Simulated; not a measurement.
Species: Md. Configuration: [Rn] 5f13 7s1 7p1 (not the ground configuration).

Method: Dirac Kohn-Sham, PBE, spin-unpolarised, spherical densities, finite nucleus; open shells are shared between the two j in proportion to 2j + 1; Fermi nuclear charge, rms radius 5.89 fm (estimated from 0.836 A^(1/3) + 0.57 fm); computed with a radial shooting solver on a logarithmic mesh with Libxc functionals.

Energy parts (Ry):
total: -71622.0379
kinetic: 92846.1857
electron-nucleus: -189681.5646
Hartree: 26357.2389
exchange-correlation: -1143.8979

Orbitals (lengths in bohr, moments of r in powers of bohr):
orbital      occ.  eigenvalue (Ry)       <r^4>  small-component weight
1s1/2           2        -10713.58   1.174e-07                1.59e-01
2s1/2           2        -2075.721  0.00001510                3.82e-02
2p1/2           2        -2011.548   8.324e-06                3.85e-02
2p3/2           4        -1558.922  0.00001881                3.11e-02
3s1/2           2        -538.9859   0.0005366                1.33e-02
3p1/2           2        -508.8326   0.0004450                1.33e-02
3p3/2           4        -402.0243   0.0008031                1.11e-02
3d3/2           4        -354.5641   0.0004956                1.10e-02
3d5/2           6        -334.2038   0.0005824                1.05e-02
4s1/2           2        -144.3833     0.01041                5.00e-03
4p1/2           2        -130.2381     0.01031                4.91e-03
4p3/2           4        -101.1150     0.01736                4.07e-03
4d3/2           4        -78.79916     0.01725                3.85e-03
4d5/2           6        -73.65863     0.01976                3.66e-03
4f5/2           6        -44.25118     0.01815                3.31e-03
4f7/2           8        -42.81469     0.01935                3.23e-03
5s1/2           2        -33.28692      0.1681                1.75e-03
5p1/2           2        -27.39111      0.1928                1.65e-03
5p3/2           4        -19.78896      0.3298                1.32e-03
5d3/2           4        -11.16162      0.5044                1.10e-03
5d5/2           6        -10.04175      0.5906                1.03e-03
5f5/2     5.57143         -0.61509       4.818                5.52e-04
5f7/2     7.42857         -0.45763       6.355                5.18e-04
6s1/2           2         -4.64820       4.202                4.19e-04
6p1/2           2         -2.89401       6.894                3.33e-04
6p3/2           4         -1.75235       15.57                2.22e-04
7s1/2           1         -0.38559       384.5                4.09e-05
7p1/2    0.333333         -0.16103        1448                1.97e-05
7p3/2    0.666667         -0.10787        3162                1.31e-05

The highest occupied level is 7p3/2 at -1.468 eV. The electron density at the nucleus is 1.328e+07 e/bohr^3. Summed over all electrons, <r^2> = 107.2 bohr^2, which gives a Langevin (diamagnetic) susceptibility term of -84.9 x 10^-6 cm^3/mol. The density falls to 0.001 e/bohr^3 at r = 5.13 bohr.

Time and hardware: the run behind this took 0.36 s of wall time on one thread of Intel Xeon Platinum 8259CL. The host was shared, so the time is rough.
